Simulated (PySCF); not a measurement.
**A search over the determinants of MgAt⁺**

Unrestricted PBE0; basis Mg cc-pVDZ, At cc-pVDZ-PP with ECP60; scalar-relativistic core potentials; PySCF 2.14. Outer shells of the fragments: Mg+ 3s1; At 5d10 6s2 6p5.

Followed along the bond (rough minima from three points):

| 2Ms+1 | unpaired | ⟨S²⟩ at the start | R at minimum (Å) | Te (eV) |
| --- | --- | --- | --- | --- |
| 1 | none | 0.00 | 2.56 | 0.00 |
| 3 | σ ↑, π ↑ | 2.00 | none in the scan | ≤ 1.33 |
| 1 | σ ↑, π ↓ | 1.00 | none in the scan | ≤ 1.38 |

Solutions found at the starting distance of 2.880 Å, counted from the lowest of them; the search is not exhaustive and high or unbound solutions are not listed, so other states can lie among these:

```json
{"2Ms+1": "1", "unpaired": "none", "term": "¹Σ⁺", "E (eV)": "0.00", "⟨S²⟩": "0.00", "⟨Lz²⟩": "0.00", "μ (D)": "-13.54"}
{"2Ms+1": "3", "unpaired": "σ ↑, π ↑", "term": "³Π", "E (eV)": "1.03", "⟨S²⟩": "2.00", "⟨Lz²⟩": "1.00", "μ (D)": "-6.66"}
{"2Ms+1": "1", "unpaired": "σ ↑, π ↓", "term": "mixed", "E (eV)": "1.08", "⟨S²⟩": "1.00", "⟨Lz²⟩": "1.00", "μ (D)": "-6.67"}
{"2Ms+1": "3", "unpaired": "σ ↑↑", "term": "³Σ⁺", "E (eV)": "2.28", "⟨S²⟩": "2.00", "⟨Lz²⟩": "0.00", "μ (D)": "-7.93"}
{"2Ms+1": "3", "unpaired": "π ↑↑", "term": "mixed", "E (eV)": "4.09", "⟨S²⟩": "2.00", "⟨Lz²⟩": "2.00", "μ (D)": "-7.05"}
{"2Ms+1": "1", "unpaired": "π ↑↓", "term": "mixed", "E (eV)": "4.20", "⟨S²⟩": "1.02", "⟨Lz²⟩": "2.00", "μ (D)": "-6.94"}
```

A term symbol is given only where ⟨S²⟩ and ⟨Lz²⟩ are close to those of a pure state; real π, δ and φ orbitals otherwise mix terms. A positive dipole points towards At; it is taken about the centre of mass and depends on that origin.

These are scalar-relativistic numbers at best; spin–orbit coupling would shift them, the dissociation energy most. Counting both spins, an empty level lies below a filled one in some of these solutions, because spin and occupation are held.

Time and hardware: the PySCF run behind this (2 atoms in its input) took 7.3 s of wall time on one thread (processor not recorded).
